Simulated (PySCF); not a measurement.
**A single-point calculation**

Lu(CH3)3 (singlet in the valence; each metal's 4f electrons, 14 of them, lie in its core potential, out of spins and levels). PySCF 2.14.0, RKS PBE, Lu lcecp-1-SVP with ECP60, C def2-SVP, H def2-SVP; non-relativistic Hamiltonian with scalar-relativistic core potentials where named; density fitting; no spin-orbit coupling. Purpose: all atoms moved at random, sigma 0.15 A.

```python
mol = gto.M(atom='''
Lu    -0.02153    -0.08818    -0.96388
C      2.10067    -0.01953     0.03897
H      3.01061     0.39651    -0.45045
H      2.31388     0.60842     1.24408
H      2.26033    -0.76748     0.18310
C     -1.14208     1.95497     0.09549
H     -1.60361     2.14087    -0.79858
H     -1.42859     1.83722     0.84956
H     -0.40839     2.95993     0.28363
C     -1.11905    -2.20628     0.03737
H     -1.30754    -2.84721    -0.71781
H     -0.67696    -2.25094     0.80420
H     -1.97775    -1.71831     0.47669''',
    basis={'Lu': 'lcecp-1-SVP', 'C': 'def2-SVP', 'H': 'def2-SVP'},
    ecp={'Lu': 'lcecp-1-SVP'},
    charge=0, spin=0)
mf = dft.RKS(mol, xc='PBE')
mf.grids.atom_grid = (50, 194)  # f atoms: unpruned, at least (60, 302)
mf = mf.density_fit()  # fitting sets: Lu AutoAux, C def2-universal-JKFIT, H def2-universal-JKFIT
mf.conv_tol = 1e-08; mf.max_cycle = 55
mf.kernel(dm0)  # dm0: converged density of the relaxed state
mf.nuc_grad_method().kernel()
```

Run from Python with OMP_NUM_THREADS=2; the lines above give its settings. Where DIIS fails, smearing, a level shift and second-order steps follow.
It took 8.3 s on 2 threads of Arm Neoverse V1 (shared host), from an already converged density.

(1) Where do the frontier levels lie, over both spins?

(2) What does the SCF print?

(3) What are the Mulliken charges and spins?

(4) What forces act on the atoms (eV/Å)?

(5) How does its energy compare with the relaxed singlet of charge +0 in vacuum?

An lcecp potential fixes the number of 4f electrons, so in runs with it no electron can move into or out of that shell.

Results:

(1) HOMO -4.48 eV, LUMO -2.70 eV. The 4f levels lie in the core potential and are missing.

(2) 
```
init E= -159.096886402682
cycle= 1 E= -159.021711191746  delta_E= 0.0752  |g|= 0.281  |ddm|= 1.08
cycle= 2 E= -158.831487968982  delta_E= 0.19  |g|= 0.741  |ddm|= 1.62
cycle= 3 E= -159.037190286198  delta_E= -0.206  |g|= 0.171  |ddm|=  1.4
cycle= 4 E= -159.046963739059  delta_E= -0.00977  |g|= 0.0552  |ddm|=  0.3
...
cycle= 10 E= -159.04793646607  delta_E= -2.71e-08  |g|= 4.89e-05  |ddm|= 0.00047
cycle= 11 E= -159.047936466806  delta_E= -7.36e-10  |g|= 1.34e-05  |ddm|= 9.2e-05
Extra cycle  E= -159.047936466456  delta_E= 3.49e-10  |g|= 3.33e-05  |ddm|= 8.4e-05
converged SCF energy = -159.047936466456
```

(3) 
```tsv
atom	charge (e)	spin (e)
Lu1	0.762	0.000
C2	-0.221	0.000
H3	0.031	0.000
H4	0.039	0.000
H5	-0.114	0.000
C6	-0.263	0.000
H7	0.041	0.000
H8	-0.074	0.000
H9	0.037	0.000
C10	-0.328	0.000
H11	0.056	0.000
H12	-0.012	0.000
H13	0.046	0.000
```

(4) 
```
Lu   -0.23   0.63   1.96
C    -5.25  30.34  -2.63
H    -0.26   0.11  -0.43
H    -1.15  -1.77  -3.34
H     6.23 -29.19   5.89
C    13.63   4.19 -19.03
H    -2.64   0.87  -2.24
H    -9.58  -3.75  21.13
H    -1.28  -2.49  -0.78
C    -5.25   6.15  -9.25
H    -0.57  -3.16  -2.30
H     8.06  -2.36  11.44
H    -1.70   0.44  -0.42
```
Forces carry noise of the integration grid, about 0.01 to 0.03 eV/Å.

(5) It lies 10.161 eV higher.
